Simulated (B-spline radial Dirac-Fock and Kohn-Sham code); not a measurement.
## Binding energies of No at several levels of theory

System: neutral nobelium, configuration [Rn] 5f14 7s1 7p1 (not the ground configuration).

The density-functional columns are spherical, spin-unpolarised Dirac-Kohn-Sham results without Breit or QED terms: −ε is minus the orbital energy of the initial state and ΔSCF the difference of two total energies. The reference in the last column comes from relaxed Dirac-Fock hole states (ΔSCF) with Breit and QED corrections and a finite nucleus. All numbers are from a B-spline atomic structure program, in eV; a selection of levels is shown. For the 1s level of heavy atoms much of the gap between ΔSCF and the reference is the Breit and QED part, -1065.5 eV here; for other levels the error of the functional can be larger.

| level | LDA −ε | LDA ΔSCF | Dirac-Fock |
| --- | --- | --- | --- |
| 1s | 149363.5 | 150283.2 | 149205.7 |
| 2s | 29058.5 | 29235.8 | 29236.6 |
| 2p1/2 | 28181.2 | 28419.7 | 28261.8 |
| 2p3/2 | 21702.0 | 21871.2 | 21856.1 |
| 3s | 7565.1 | 7615.9 | 7689.7 |
| 3p1/2 | 7150.2 | 7206.5 | 7244.3 |
| 3p3/2 | 5617.8 | 5662.8 | 5717.5 |
| 3d3/2 | 4962.5 | 5018.3 | 5036.2 |
| 3d5/2 | 4672.6 | 4724.9 | 4750.5 |
| 4s | 2034.8 | 2055.1 | 2108.8 |
| 4p1/2 | 1839.4 | 1860.0 | 1900.7 |
| 4p3/2 | 1419.4 | 1437.1 | 1479.2 |
| 4d3/2 | 1110.6 | 1128.7 | 1154.4 |
| 4d5/2 | 1036.9 | 1054.3 | 1080.4 |
| 4f5/2 | 629.5 | 648.3 | 651.2 |
| 4f7/2 | 608.8 | 627.2 | 631.0 |
| 5s | 471.4 | 480.7 | 499.6 |
| 5p1/2 | 389.2 | 398.2 | 411.4 |
| 5p3/2 | 277.9 | 286.0 | 302.7 |
| 5d3/2 | 157.6 | 165.3 | 172.8 |
| 5d5/2 | 141.3 | 148.8 | 156.5 |
| 5f5/2 | 9.12 | 15.47 | 11.97 |
| 5f7/2 | 6.78 | 13.01 | 9.72 |
| 6p1/2 | 40.94 | 46.59 | 45.52 |
| 6p3/2 | 24.36 | 29.38 | 28.15 |
| 7s | 5.58 | 8.31 | 7.11 |
| 7p | 1.80 | 3.59 | 3.10 |

Values without a named source are computed, but for edge energies of neutral atoms, which are taken from tables.
